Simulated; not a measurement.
Problem. The mean radii <r> (bohr) of the occupied orbitals of an atom or ion are listed with their occupations. Calculated with a radial shooting solver on a logarithmic mesh with Libxc functionals: Dirac Kohn-Sham, BLYP, spin-unpolarised, spherical densities, finite nucleus; Fermi nuclear charge, rms radius of each element as measured or else 0.836 A^(1/3) + 0.57 fm.

orbital  occ.      <r>
1s1/2       2  0.01088
2s1/2       2  0.04470
2p1/2       2  0.03523
2p3/2       4  0.04757
3s1/2       2   0.1176
3p1/2       2   0.1092
3p3/2       4   0.1312
3d3/2       4   0.1122
3d5/2       6   0.1183
4s1/2       2   0.2523
4p1/2       2   0.2482
4p3/2       4   0.2888
4d3/2       4   0.2808
4d5/2       6   0.2919
4f5/2       6   0.2716
4f7/2       8   0.2768
5s1/2       2   0.4972
5p1/2       2   0.5060
5p3/2       4   0.5779
5d3/2       4   0.6049
5d5/2       6   0.6245
6s1/2       1   0.8997
5f5/2       3   0.6781

Name the element and its charge.

Solution. Z = 106, seaborgium, charge +24: Sg24+ in [Xe] 4f14 5d10 5f(5/2: 3, 7/2: 0) 6s1. The 1s radius gives Z: for a bare nucleus <r> = (2 gamma + 1)/(2Z) with gamma = sqrt(1 - (Z/c)^2), 0.0107 bohr for Z = 106, and screening makes it slightly larger (0.01088 here). The occupations add up to 82, and the charge is Z minus that.

Time and hardware: the calculation behind this took 0.23 s on one thread (processor not recorded).
